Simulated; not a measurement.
Species: La2+. Configuration: [Xe] 5d1. Calculated with a radial shooting solver on a logarithmic mesh with Libxc functionals: Dirac Kohn-Sham, HCTH/407, spin-unpolarised, spherical densities, finite nucleus; open shells fill j = l - 1/2 first; Fermi nuclear charge, rms radius 4.855 fm.

Radial electron density D(r) = 4 pi r^2 rho(r):

```
   r/bohr * D(r) (the largest magnitude, 97.3, reaches the edge; | marks zero)
 0.001573 |  *
 0.001817 |   *
 0.002115 |    *
 0.002443 |     *
 0.002821 |       *
 0.003284 |         *
 0.003793 |           *
  0.00438 |              *
 0.005058 |                 *
 0.005889 |                    *
 0.006801 |                        *
 0.007854 |                            *
 0.009143 |                                *
  0.01056 |                                   *
  0.01219 |                                      *
  0.01408 |                                         *
   0.0164 |                                          *
  0.01894 |                                          *
  0.02187 |                                         *
  0.02546 |                                       *
   0.0294 |                                     *
  0.03395 |                                     *
  0.03921 |                                      *
  0.04565 |                                         *
  0.05272 |                                             *
  0.06089 |                                                  *
  0.07088 |                                                      *
  0.08186 |                                                      *
  0.09454 |                                                   *
   0.1092 |                                              *
   0.1271 |                                         *
   0.1468 |                                       *
   0.1695 |                                          *
   0.1974 |                                             *
   0.2279 |                                              *
   0.2632 |                                          *
    0.304 |                                 *
   0.3539 |                      *
   0.4087 |                 *
    0.472 |                *
   0.5495 |                  *
   0.6346 |                   *
   0.7329 |                *
   0.8464 |            *
   0.9854 |       *
    1.138 |     *
    1.314 |    *
     1.53 |   *
    1.767 |   *
    2.041 |  *
    2.357 | *
    2.744 |*
    3.169 *
    3.659 *
     4.26 *
     4.92 *
    5.682 *
    6.562 *
    7.639 *
```

D(r) has 4 maxima, at r = 0.0176, 0.0774, 0.219, 0.610 bohr, and minima at 0.0340, 0.144, 0.446 bohr, inside which lie 2.01, 11.22, 28.96 electrons.

The run behind this took 0.17 s (wall time) on one thread (processor not recorded).
